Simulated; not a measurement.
All-electron atom: H in 1s1 (the NIST ground configuration). Method: scalar-relativistic Kohn-Sham, r2SCAN, spin-polarised, spherical densities, finite nucleus; open shells are filled with parallel spins first; meta-GGA in the generalised Kohn-Sham scheme; Gaussian nuclear charge, rms radius 0.8783 fm; computed with a radial shooting solver on a logarithmic mesh with Libxc functionals.

X-ray form factor f0, the Fourier transform of the density (f0(0) = 1):

| sin(theta)/lambda (1/angstrom) | f0 (electrons) |
|---|---|
| 0.05 | 0.945 |
| 0.1 | 0.806 |
| 0.15 | 0.636 |
| 0.2 | 0.477 |
| 0.25 | 0.348 |
| 0.3 | 0.251 |
| 0.4 | 0.132 |
| 0.5 | 0.072 |
| 0.6 | 0.042 |
| 0.8 | 0.016 |
| 1 | 0.007 |
| 1.25 | 0.003 |
| 1.5 | 0.002 |
| 2 | 0.001 |

Cost: the run behind this took 0.07 s of wall time on one thread (processor not recorded).
